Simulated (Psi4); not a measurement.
The Psi4 input for hexafluoropropene with one C–F bond of its CF2 end stretched to 1.6 times its length (not an equilibrium structure), run as a spin-restricted closed shell:
```
memory 2 GB

molecule mol {
0 1
  F     2.491847   -0.188296    0.798421
  C     1.314185    0.246835    0.424680
  F     1.228567    2.345096    0.418986
  C     0.282299   -0.525202    0.085216
  F     0.376068   -1.856638    0.101497
  C    -1.064361    0.031018   -0.341549
  F    -1.610870    0.786249    0.618079
  F    -0.954475    0.807488   -1.425501
  F    -1.917994   -0.942152   -0.625849
}

set basis sto-3g
set reference rks

energy('b3lyp')
print_variables()
```

Problem. Predict the nuclear repulsion energy from B3LYP/STO-3G (Psi4 1.11).

Solution. 488.3641 Eh

Problem. Give the dipole moment at the level B3LYP/STO-3G.

Solution. 1.26 D

Problem. Give the total energy at the level B3LYP/STO-3G.

Solution. -702.9993 Eh

Problem. What is the computed number of basis functions (B3LYP/STO-3G)?

Solution. 45
